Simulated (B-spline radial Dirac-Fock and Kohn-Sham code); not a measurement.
# Auger decay of the 2s hole in Lr⁶⁺

System: Lr⁶⁺, [Rn] 5f11.

Input of the calculation (task.json; shells as n, l, electrons):

```json
{"items": [{
  "Z": 103,
  "q": 6,
  "cfg": [[1, 0, 2], [2, 0, 2], [2, 1, 6], [3, 0, 2], [3, 1, 6], [3, 2, 10], [4, 0, 2], [4, 1, 6], [4, 2, 10], [4, 3, 14], [5, 0, 2], [5, 1, 6], [5, 2, 10], [5, 3, 11], [6, 0, 2], [6, 1, 6]],
  "A": 266,
  "rrms": 5.9465,
  "do": ["binding", "quiet", "decay"],
  "holes": ["K", "L1", "L2", "L3", "M1", "M2", "M3", "M4", "M5", "N1", "N2", "N3", "N4", "N5", "N6", "N7"]
}]}
```

Run with: `python xray_run.py task.json out`

Calculated with a radial finite-basis atomic code, using one-electron (LDA, Dirac) transition rates at Dirac-Fock energies. Kinetic energies are configuration averages from the vacuum level; the two-hole energies are estimated from single-hole states.

| transition | kinetic energy (eV) | width (meV) | share (%) |
| --- | --- | --- | --- |
| L1-L2N6 | – | 193 | 1.4 |
| L1-L2N7 | – | 257 | 1.9 |
| L1-L2O1 | 336.2 | 102 | 0.7 |
| L1-L2O2 | 427.9 | 71.4 | 0.5 |
| L1-L3M3 | 1623.6 | 399 | 2.9 |
| L1-L3M4 | 2289.8 | 3300 | 24.3 |
| L1-L3M5 | 2604.2 | 3800 | 28.0 |
| L1-L3N1 | 5379.8 | 252 | 1.9 |
| L1-L3N2 | 5588.8 | 102 | 0.7 |
| L1-L3N3 | 6047.3 | 110 | 0.8 |
| L1-L3N4 | 6375.1 | 583 | 4.3 |
| L1-L3N5 | 6457.3 | 662 | 4.9 |
| L1-L3N6 | – | 312 | 2.3 |
| L1-L3N7 | – | 362 | 2.7 |
| L1-L3O4 | 7430.4 | 128 | 0.9 |
| L1-L3O5 | 7449.4 | 143 | 1.0 |
| L1-M1M1 | 14002.2 | 98.3 | 0.7 |
| L1-M1M2 | 14471.1 | 211 | 1.6 |
| L1-M1M3 | 16093.5 | 264 | 1.9 |
| L1-M1M4 | 16764.1 | 184 | 1.4 |
| L1-M1M5 | 17066.3 | 203 | 1.5 |
| L1-M2M5 | 17511.1 | 97.6 | 0.7 |
| L1-M4M5 | 19812.0 | 261 | 1.9 |
| L1-M1N3 | 20476.3 | 72.5 | 0.5 |

A dash stands for an energy that rests on an unreliable hole state.

Coster-Kronig rates are the weakest part of this model and often come out 1.5 to 2.5 times too large. The listed channels hold 89 % of the non-radiative rate. Summed by principal shells, of 13.6 eV in all: LLM 55.2 %, LLN 20.8 %, LMM 10.6 %, LLO 5.7 %, LMN 4.9 %, LMO 1.2 %.
